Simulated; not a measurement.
Trend from Ac2+ to Lr2+: ionisation energy by Delta-SCF between NIST ground configurations, and size. All-electron calculation, Dirac Kohn-Sham, PBE, spin-unpolarised, spherical densities, finite nucleus; open shells fill j = l - 1/2 first; Fermi nuclear charge, rms radius of each element as measured or else 0.836 A^(1/3) + 0.57 fm. Program: a radial shooting solver on a logarithmic mesh with Libxc functionals.

species  configuration  configuration of the ion  IE (eV)  NIST (eV)       kind  outermost  <r> outermost (bohr)
Ac2+          [Rn] 7s1                      [Rn]   17.490      17.44  semi-emp.      7s1/2                  3.71
Th2+      [Rn] 5f1 6d1                  [Rn] 5f1   17.842      18.32  semi-emp.      6d3/2                  2.82
Pa2+      [Rn] 5f2 6d1                  [Rn] 5f2   18.199       18.6  semi-emp.      6d3/2                  2.76
U2+           [Rn] 5f4                  [Rn] 5f3   19.476       19.8       exp.      6p3/2                  1.91
Np2+          [Rn] 5f5                  [Rn] 5f4   20.634       19.7  semi-emp.      6p3/2                  1.87
Pu2+          [Rn] 5f6                  [Rn] 5f5   21.721       21.1  semi-emp.      6p3/2                  1.84
Am2+          [Rn] 5f7                  [Rn] 5f6   21.591       21.7  semi-emp.      6p3/2                  1.81
Cm2+          [Rn] 5f8                  [Rn] 5f7   22.530       20.1  semi-emp.      6p3/2                  1.78
Bk2+          [Rn] 5f9                  [Rn] 5f8   23.422       21.6  semi-emp.      6p3/2                  1.75
Cf2+         [Rn] 5f10                  [Rn] 5f9   24.270       22.4  semi-emp.      6p3/2                  1.72
Es2+         [Rn] 5f11                 [Rn] 5f10   25.078       22.7  semi-emp.      6p3/2                  1.70
Fm2+         [Rn] 5f12                 [Rn] 5f11   25.850       23.2  semi-emp.      6p3/2                  1.68
Md2+         [Rn] 5f13                 [Rn] 5f12   26.587       24.3  semi-emp.      6p3/2                  1.65
No2+         [Rn] 5f14                 [Rn] 5f13   27.292       25.8  semi-emp.      6p3/2                  1.63
Lr2+     [Rn] 5f14 7s1                 [Rn] 5f14   21.827      21.80     theory      7s1/2                  3.00

Reference values: NIST Atomic Spectra Database (exp. = measured, semi-emp. = semi-empirical, theory = theoretical value adopted there). Spin polarisation and multiplet splitting are left out, so open shells lie too high by an amount that depends on their filling.

Beside tabulated values, note that spin-unpolarised runs miss the spin-polarisation part of the exchange energy of open shells.

Run times: 30 timed runs behind this needed 0.13 to 0.17 s of wall time each (median 0.15 s), on one thread (processor not recorded).
